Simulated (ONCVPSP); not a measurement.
## What one change does to a pseudopotential (Cm (Z = 96), ONCV)

```json
{
 "Element": "Cm",
 "Generator": "ONCVPSP 4.0.1",
 "Type": "optimised norm-conserving Vanderbilt (ONCV)",
 "Functional": "LDA (Perdew-Zunger)",
 "Relativity": "scalar-relativistic",
 "Frozen core": "[Xe] 4f14 5d10",
 "Valence charge": "18",
 "Reference configuration": "5f6.5 6s2 6p6 6d1.5 7s2",
 "Partial waves": "6s+7s: rc 1.75 bohr, ncon 4, nbas 8, qcut 5.8 1/bohr, 2 projectors; 6p: rc 2.65 bohr, ncon 4, nbas 8, qcut 5.2 1/bohr, 2 projectors, debl 2 Ha; 6d: rc 3.85 bohr, ncon 4, nbas 8, qcut 4.5 1/bohr, 2 projectors, debl 0.6 Ha; 5f: rc 1.80 bohr, ncon 5, nbas 10, qcut 8.7 1/bohr, 3 projectors, debl 0.5 Ha",
 "Local potential": "polynomial inside 1.40 bohr (lpopt 5, dvloc0 -1 Ha)",
 "Core correction": "polynomial model core, fcfact 0.2"
}
```

Change: fully relativistic.

Cutoffs: the cutoffs (Ha) at which the residual kinetic energy of the hardest occupied pseudo-wave falls to 1 and 0.1 mHa per electron; they do not see the model core or the augmentation charge, which bear on the density cutoff. Errors are all-electron minus pseudo energies relative to the spin-unpolarised reference configuration.

Q: Predict the effect on cutoff, ghosts and configuration errors.

A: The potential gets neither clearly harder nor softer (35 Ha and 70 Ha → 35 Ha and 78 Ha); the bound ghosts move from f, s to d, f, s; of the 4 tests that both files solve, the error grows in 1 and shrinks in 3 by more than 15 % and 0.3 meV (median size 17.9 → 13.5 meV).

```tsv
quantity	base	changed
cutoff, loose	35 Ha	35 Ha
cutoff, tight	70 Ha	78 Ha
loose cutoff by channel	s 15 Ha, p 5.7 Ha, d 5.5 Ha, f 35 Ha	s 15 Ha, p 7.9 Ha, d 5.6 Ha, f 35 Ha
bound ghosts	s, f	s, f7/2, d3/2, f5/2
GHOST(+) flags under 300 eV	p at 60.9 eV	p3/2 at 53.1 eV, p1/2 at 87.0 eV, d5/2 at 151.2 eV
error for 5f7 6s2 6p6 6d1 7s2, meV [ΔE -2.76 → -2.62 eV]	-18	+7.4
error for 5f7 6s2 6p6 6d1 7s1, meV [ΔE 4.63 → 4.77 eV]	-18	+12
error for 5f7 6s2 6p6 6d1 7s0, meV [ΔE 17.78 → 17.92 eV]	-21	+15
error for 5f7 6s2 6p6 6d2 7s0, meV [ΔE 6.83 → 6.95 eV]	-7.0	+25
s: phases at 1.78 bohr within 0.05 rad from the reference energy up to (Ha; the scan ends near 5)	to the end of the scan	to the end of the scan
rms error of d²Exc/dni dnj with the model core, mHa	1.53	3.17
```

 A true bound ghost makes a file unfit for plane-wave use even where its test errors are small: the radial tests pick states by their node count and pass the ghost by.

Timing: of two timed runs behind this, the shorter needed 5.9 s of wall time and the longer 9.8 s, on one thread (processor not recorded).
